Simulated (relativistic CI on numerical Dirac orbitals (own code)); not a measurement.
# Bh CVI: sensitivity of the levels to the model

Base calculation: Dirac-Coulomb-Breit CI, KLI orbitals optimised for each configuration, model QED (radiative potential, 1s self-energy scaled to tabulated hydrogen-like ionisation energies), unscaled Slater integrals.

Configuration list: 1s2, 1s.2s, 1s.2p, 1s.3s, 1s.3p, 1s.3d, 1s.4s, 1s.4p, 1s.4d, 1s.4f, 1s.5s, 1s.5p, 1s.5d, 1s.5f, 1s.5g, 1s.6s, 1s.6p, 1s.6d, 2s2. Levels of other configurations are missing.

Variants: (1) valence Slater integrals scaled by 0.9; (2) configuration mixing switched off; (3) one mean potential for all configurations. Shifts of the energy above 1s2 1S_0, in eV, for the lowest level and the first level of each name with at least 55 % of one term (blank where a level changes its place among those of its configuration and J or its character, or is not in the variant):

```tsv
Level	Base	Δ(1)	Δ(2)	Δ(3)
1s2 1S_0	0	0	0	0
1s.2s 3S_1	137915	+7	-2	-4
1s.2p 3P°_1	138012	0	-2	-4
1s.2p 3P°_0	138240	+3	-1	-5
1s.2s 1S_0	138323	-21	-1	-1
1s.2p 3P°_2	147487	+2	-2	-4
1s.2p 1P°_1	147561	-3	-2	-4
1s.3s 3S_1	166513	+2	-2	-4
1s.3p 3P°_1	166530	0	-2	-4
1s.3p 3P°_0	166587	+1	-3	-5
1s.3s 1S_0	166619	-5	-4	-4
1s.3p 3P°_2	169357	+1	-2	-4
1s.3d 3D_2	169361	0	-2	-4
1s.3d 3D_1	169374	0	-2	-4
```

At this charge energies of transitions that change n are usually good to better than 1 %, and those within a shell (Δn = 0) to a few per cent.

Ionisation energy from the two ground configurations alone: base 187272 eV. The NIST ASD value (theoretical) is 187260 eV.

LS names give the leading component of a level, which can be under half, so a name can repeat, a term be missing and a line seem to break the LS rules.

Time and hardware: 4 timed runs behind this took 1.4 to 1.7 s of wall time each, on one thread (processor not recorded).
